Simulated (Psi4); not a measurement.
Input for Psi4:
```
memory 2 GB

molecule {
1 4
  N    -0.00000000   -0.00000000   -0.99436149
  P     0.00000000    0.00000000    0.46403536
}

set basis 3-21g
set reference uhf

energy('mp2')
print_variables()
```

Question: What does this run give for the number of basis functions, MP2 correlation energy, total energy, nuclear repulsion energy, SCF-reference <S^2>?

Answer: 
The number of basis functions comes out as 22 and the MP2 correlation energy is -0.0974 Eh. The total energy is -392.6915 Eh and the nuclear repulsion energy comes out as 38.0991 Eh. The SCF-reference <S^2> is 3.878.

These values belong to the state on which the SCF converged, which isn't shown to be the lowest.
